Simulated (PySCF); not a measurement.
Gas-phase reaction: 3 CHF3 + 3 C2HF5 = 6 CF4 + C3H6 (propylene)

Method: PySCF energies (xtb for GFN2) plus ideal-gas RRHO corrections (1 bar). † marks an energy on the PBE0/def2-TZVP geometry and frequencies; other levels use their own. MP2 freezes the core. All species are closed-shell singlets. MP2 isn't extrapolated to the basis-set limit.

BLYP/def2-TZVP† gives ΔH°(298 K) = -127 kJ.

### Question
What do MP2/def2-TZVPP†, GFN2-xTB, r2SCAN/def2-TZVP† give?

### Answer
MP2/def2-TZVPP†: -165 kJ; GFN2-xTB: -132 kJ; r2SCAN/def2-TZVP†: -159 kJ. For scale, ΔH°(298 K) is -127 kJ at this level, -151 kJ at ωB97M-V/def2-TZVP†, and runs from -241 to -127 kJ over the 19 levels computed.
